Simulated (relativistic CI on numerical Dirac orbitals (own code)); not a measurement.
**One change at a time: At³⁷⁺**

Base calculation: Dirac-Coulomb-Breit CI, orbitals from a KLI potential per configuration, model QED (radiative potential, 1s self-energy scaled to tabulated hydrogen-like ionisation energies), unscaled Slater integrals.

Configurations in the expansion (outside the closed core [Ar] 3d10): 4s2 4p6 4d10 4f2, 4s2 4p6 4d9 4f3, 4s2 4p6 4d10 4f 5s, 4s2 4p5 4d10 4f3, 4s2 4p6 4d10 4f 5p, 4s2 4p6 4d10 5s2, 4s 4p6 4d10 4f3, 4s2 4p6 4d10 5s 5p, 4s2 4p6 4d10 4f 5d, 4s2 4p6 4d9 4f2 5s, 4s2 4p6 4d10 5p2, 4s2 4p6 4d10 5s 5d, 4s2 4p6 4d9 4f 5s2, 4s2 4p6 4d10 4f 5f, 4s2 4p6 4d9 4f2 5p, 4s2 4p6 4d10 5p 5d. Levels of other configurations are missing.

Variants: (1) configuration mixing switched off; (2) QED terms removed. Shifts of the energy above 4s2 4p6 4d10 4f2 3H_4, in cm⁻¹, for the lowest level and the first level of each name with at least 55 % of one term (blank where a level changes its place among those of its configuration and J or its character, or is not in the variant):

```tsv
Level	Base	Δ(1)	Δ(2)
4s2 4p6 4d10 4f2 3H_4	0	0	0
4s2 4p6 4d10 4f2 3F_2	29547	+1584	-14
4s2 4p6 4d10 4f2 3H_5	68834	+26	-257
4s2 4p6 4d10 4f2 3F_3	87255	+1113	-256
4s2 4p6 4d10 4f2 3P_0	111584	+3518	-43
4s2 4p6 4d10 4f2 3H_6	115048	+596	-345
4s2 4p6 4d10 4f2 3P_1	153740	+3803	-255
4s2 4p6 4d10 4f2 3F_4	161859	+546	-516
4s2 4p6 4d10 4f2 1I_6	172663	+1467	-428
4s2 4p6 4d10 4f2 1S_0	309881	+1989	-469
4s2 4p6 4d9 4f3 5G°_2	2036987	-849	+470
4s2 4p6 4d9 4f3 5D°_0	2100710	-1253	+380
```

At this charge energies of transitions that change n are usually good to better than 1 %, and those within a shell (Δn = 0) to a few per cent. Terms inside the open d or f shell come out 10 to 20 % too wide with unscaled integrals.

Ionisation energy from the two ground configurations alone: base 1565.05 eV. The NIST ASD value (theoretical) is 1590 eV.

LS names give the leading component of a level, which can be under half, so a name can repeat, a term be missing and a line seem to break the LS rules.

Timing: 3 timed runs behind this took 1.4 to 2 s of wall time each, on one thread (processor not recorded).
